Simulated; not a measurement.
Input (B3LYP-D3(BJ)/def2-TZVP):

Input:
```yaml
crystal:
  periodic: [false, false, false]
  atoms:
    - {symbol: B, position_ang: [0.05571280, -0.05113985, -0.58362500]}
    - {symbol: O, position_ang: [-0.05364669, 0.00858491, 0.55439907]}
basis:
  gaussian:
    orbitals: def2-TZVP
hamiltonian:
  xc: b3lyp
  dispersion: d3bj
total_charge: 1
relax: {f_tol: 0.002, max_steps: 150}
```

Output:

```
WARN dft: RAYON_NUM_THREADS=1 ignored (pool sized by the plan → 1); use --threads N
Functional definition: B3LYP
integrals: 0.01 GiB planned
320 factors; their error is unknown
mean field: 0.10 GiB planned
mean field evaluation 1: about -2683.6840 eV, gradient 1.3e2 eV
mean field evaluation 2: about -2506.2935 eV, gradient 2.3e2 eV
mean field evaluation 4: about -2709.5637 eV, gradient 9.0e0 eV
mean field evaluation 8: about -2709.7155 eV, gradient 1.4e-1 eV
mean field evaluation 16: about -2709.7227 eV, gradient 2.0e-5 eV
mean field -2709.72271542 eV, -99.5804730758 hartree, gradient 2.0e-5 eV, S^2 0.000000; 0 other end points of the search recorded, 0 dependent functions left out
the calculation of the forces begins
reference -2709.72286069 eV, -99.5804784143 hartree; 6, 6 occupied and 56, 56 virtual orbitals, 320 factors
relax step   1: F+E_penalty+E_count = -2709.74541149 eV  Δ(F+E_penalty+E_count) = +0.000e0 eV  max|allowed force component| = 4.548e0 eV/Å  Δτ_max = 0.0000 Å  (31 SCF iters, accepted)
these checks for a lower state are left out or cut short: starts, cluster_reference, orbital_swaps, neighbouring_geometries, increment
integrals: 0.01 GiB planned
320 factors; their error is unknown
mean field: 0.10 GiB planned
mean field -2709.81658453 eV, -99.5839227017 hartree, gradient 6.7e-6 eV, S^2 0.000000; 0 other end points of the search recorded, 0 dependent functions left out
the calculation of the forces begins
reference -2709.81673099 eV, -99.5839280842 hartree; 6, 6 occupied and 56, 56 virtual orbitals, 320 factors
relax step   2: F+E_penalty+E_count = -2709.83927732 eV  Δ(F+E_penalty+E_count) = -9.387e-2 eV  max|allowed force component| = 4.550e-1 eV/Å  Δτ_max = 0.0193 Å  (31 SCF iters, accepted)
these checks for a lower state are left out or cut short: starts, cluster_reference, orbital_swaps, neighbouring_geometries, increment
integrals: 0.01 GiB planned
320 factors; their error is unknown
mean field: 0.10 GiB planned
mean field evaluation 32: about -2709.8177 eV, gradient 1.6e-5 eV
mean field -2709.81770715 eV, -99.5839639574 hartree, gradient 1.6e-5 eV, S^2 0.000000; 0 other end points of the search recorded, 0 dependent functions left out
the calculation of the forces begins
reference -2709.81785375 eV, -99.5839693447 hartree; 6, 6 occupied and 56, 56 virtual orbitals, 320 factors
relax step   3: F+E_penalty+E_count = -2709.84039953 eV  Δ(F+E_penalty+E_count) = -1.122e-3 eV  max|allowed force component| = 4.315e-2 eV/Å  Δτ_max = 0.0022 Å  (30 SCF iters, accepted)
these checks for a lower state are left out or cut short: starts, cluster_reference, orbital_swaps, neighbouring_geometries, increment
integrals: 0.01 GiB planned
320 factors; their error is unknown
mean field: 0.10 GiB planned
mean field -2709.81771584 eV, -99.5839642768 hartree, gradient 6.8e-6 eV, S^2 0.000000; 0 other end points of the search recorded, 0 dependent functions left out
the calculation of the forces begins
reference -2709.81786246 eV, -99.5839696647 hartree; 6, 6 occupied and 56, 56 virtual orbitals, 320 factors
relax step   4: F+E_penalty+E_count = -2709.84040816 eV  Δ(F+E_penalty+E_count) = -8.628e-6 eV  max|allowed force component| = 1.778e-2 eV/Å  Δτ_max = 0.0003 Å  (26 SCF iters, accepted)
these checks for a lower state are left out or cut short: starts, cluster_reference, orbital_swaps, neighbouring_geometries, increment
integrals: 0.01 GiB planned
320 factors; their error is unknown
mean field: 0.10 GiB planned
mean field -2709.81771759 eV, -99.5839643412 hartree, gradient 4.1e-5 eV, S^2 0.000000; 0 other end points of the search recorded, 0 dependent functions left out
the calculation of the forces begins
reference -2709.81786420 eV, -99.5839697289 hartree; 6, 6 occupied and 56, 56 virtual orbitals, 320 factors
relax step   5: F+E_penalty+E_count = -2709.84040993 eV  Δ(F+E_penalty+E_count) = -1.770e-6 eV  max|allowed force component| = 1.371e-5 eV/Å  Δτ_max = 0.0001 Å  (21 SCF iters, accepted)
integrals: 0.01 GiB planned
320 factors; their error is unknown
mean field: 0.10 GiB planned
mean field evaluation 64: about -2709.8177 eV, gradient 4.1e-5 eV
mean field -2709.81771759 eV, -99.5839643412 hartree, gradient 4.1e-5 eV, S^2 0.000000; 1 other end points of the search recorded, 0 dependent functions left out
the calculation of the forces begins
reference -2709.81786420 eV, -99.5839697289 hartree; 6, 6 occupied and 56, 56 virtual orbitals, 320 factors
Total energy: -2709.84055654 eV, -99.5848036569 hartree
Atom 0 at     0.057796    -0.052278    -0.605302 Å, force    -0.000001     0.000001     0.000014 eV/Å
Atom 1 at    -0.055730     0.009723     0.576077 Å, force     0.000001    -0.000001    -0.000014 eV/Å
Dipole moment:     0.118139    -0.064519    -1.229382 e Å
```
